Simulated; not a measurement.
A geometry optimisation was started from the structure below. [CH2(OH)]+, start shape: T-shaped, trans H/H.

```xyz
5

C     -0.6656     0.0000    -0.1758
H     -0.6656     0.0000     0.9235
H     -0.6656     0.0000    -1.2752
O      0.7934     0.0000    -0.1758
H      1.2033     0.0000     0.7033
```
Charge +1, spin multiplicity 1.

Calculation: frozen-core CCSD(T)/def2-TZVP, restricted.

After 8 energy evaluations the energy has fallen by 2.43 eV and the intended bonds are there, in a shape that is trigonal planar. The end point (Cs): minimum.

Final distances C1–H2 1.092 Å, C1–H3 1.090 Å, C1–O4 1.251 Å; angles at C1 116, 122, 123°.

Bonds are judged by distance (1.2 times the sum of covalent radii, 1.32 for bridging hydrogen, 1.5 where pieces are held stiffly; atoms across a flat four-ring of two O, N, S or halogen bridges, and doubly bridged s-block atoms, are not joined).
